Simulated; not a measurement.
Computed with an electronic-structure code on PBE0-D4/def2-TZVP structures; ΔE is electronic, products minus reactants. CBS: MP2 limit from def2 TZ/QZ plus the TZ coupled-cluster correction, frozen cores. This one scheme is used for every species. Functionals use def2-TZVPP. Each species was taken in one conformer, which may not be the lowest.

Reaction (hydrogenolysis of a C–C bond): `CCCC(=O)CC` + H₂ → `CCC(C)=O` + `CC`

| level | ΔE (kJ/mol) |
| --- | --- |
| ωB97X-V | -64.8 |
| ωB97M-V | -64.6 |
| CAM-B3LYP | -78.3 |
| HF/def2-SVP | -91.5 |
| SCS-MP2/def2-TZVPP | -64.3 |
| MP2/def2-QZVPP | -58.0 |
| SCS-MP2/def2-QZVPP | -64.0 |
| CCSD/CBS(def2) | -67.5 |

(1) What does CCSD(T)/CBS give? (Estimate.)

Largest T1 diagnostic among the species: 0.013.

Results:

(1) The calculation gave: -62.1 kJ/mol. The listed levels differ from it by -2.7, -2.5, -16.2, -29.4, -2.2, 4.1, -1.9, -5.4 kJ/mol.

In def2-TZVPP, CCSD(T) changes the Hartree–Fock value by +28.7 kJ/mol (the triples alone add +5.4 kJ/mol) and MP2 changes it by +33.1 kJ/mol. Leaving LDA and LC-ωPBE aside and taking each functional with its dispersion term where it has one, the values, not all of them listed here, spread over 17.0 kJ/mol, from B2PLYP to revPBE-D4. LDA lies +15.4 kJ/mol from PBE without D4.

CCSD(T)/CBS has its own doubt, a few kJ/mol and more with outer-core shells, so smaller differences from it don't rank the levels.

Wall-clock times of runs on species here (2 to 19 atoms): revPBE-D4/def2-TZVPP single point (4 runs), 0.1 to 2.8 s each on 2 to 4 threads, plus one NVIDIA H100 GPU for one of the runs; CCSD(T)/def2-QZVPP single point (2 runs), 0.15 s to 4.8 min each on 2 threads. They ran on AMD EPYC 7R13 or Intel Xeon at 2.8 GHz (where recorded). Some hosts and some GPUs were shared with other jobs. The program was a development build.
